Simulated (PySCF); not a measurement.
A series of related compounds: SMILES C=C/P=C\C(F)(F)F, C4H4F3P; SMILES FC(F)(F)/C=P/c1ccco1, C6H4F3OP; SMILES FC(F)(F)/C=P/c1cccnc1, C7H5F3NP; SMILES FC(F)(F)/C=P/CC(F)(F)F, C4H3F6P; SMILES FC(/C(=P/C=C)C=C)(F)F, C6H6F3P; SMILES CSC/P=C\C(F)(F)F, C4H6F3PS; `C=CP=C(C(F)(F)F)C(F)(F)F`, C5H3F6P; `N(CC)(CC)/P=C/C(F)(F)F`, C6H11F3NP; `InChI=1S/C7H5F3NP/c8-7(9,10)5-12-6-3-1-2-4-11-6/h1-5H`; SMILES [SiH3]N(/P=C\C(F)(F)F)[SiH3], C2H7F3NPSi2; `FC(F)=C(F)/P=C/C(F)(F)F`, C4HF6P; SMILES C=C(C)/P=C\C(F)(F)F, C5H6F3P.

Method: GFN2-xTB structure, GIAO PBE0/pcSseg-1 shieldings, in PySCF (a single conformation, in vacuum, no relativistic terms, one averaged value for each set of equivalent atoms).

References, each an isolated molecule treated in the same way: H3PO4 for ³¹P (318.38 ppm).

Question: How does the ³¹P shift change along the series?

Answer: 
```csv
compound,change,δ (ppm),HOMO–LUMO gap (eV)
C=C/P=C\C(F)(F)F,base,357.2,5.27
FC(F)(F)/C=P/c1ccco1,vinyl replaced by 2-furyl,246.2,4.44
FC(F)(F)/C=P/c1cccnc1,vinyl replaced by 3-pyridyl,345.9,4.92
FC(F)(F)/C=P/CC(F)(F)F,vinyl replaced by CH2CF3,318.0,5.81
C=C/P=C(\C=C)C(F)(F)F,H replaced by vinyl,304.6,4.21
CSC/P=C\C(F)(F)F,vinyl replaced by CH2SCH3,303.4,4.43
C=CP=C(C(F)(F)F)C(F)(F)F,H replaced by CF3,348.3,4.94
CCN(CC)/P=C/C(F)(F)F,vinyl replaced by NEt2,287.4,5.16
FC(F)(F)/C=P\c1ccccn1,vinyl replaced by 2-pyridyl,323.9,5.10
FC(F)(F)/C=P\N([SiH3])[SiH3],vinyl replaced by N(SiH3)2,366.0,5.07
FC(F)=C(F)/P=C/C(F)(F)F,vinyl replaced by CF=CF2,262.0,4.90
C=C(C)/P=C\C(F)(F)F,vinyl replaced by isopropenyl,362.8,5.10
```

Cost: 12 timed runs behind this (PBE0/pcSseg-1 NMR shielding; inputs of 12 to 22 atoms) needed 30 s to 1.8 min of wall time each (median 48 s), on one thread of various Arm Neoverse and Intel Xeon processors (where recorded). Some hosts were shared with other jobs, which can slow a run.
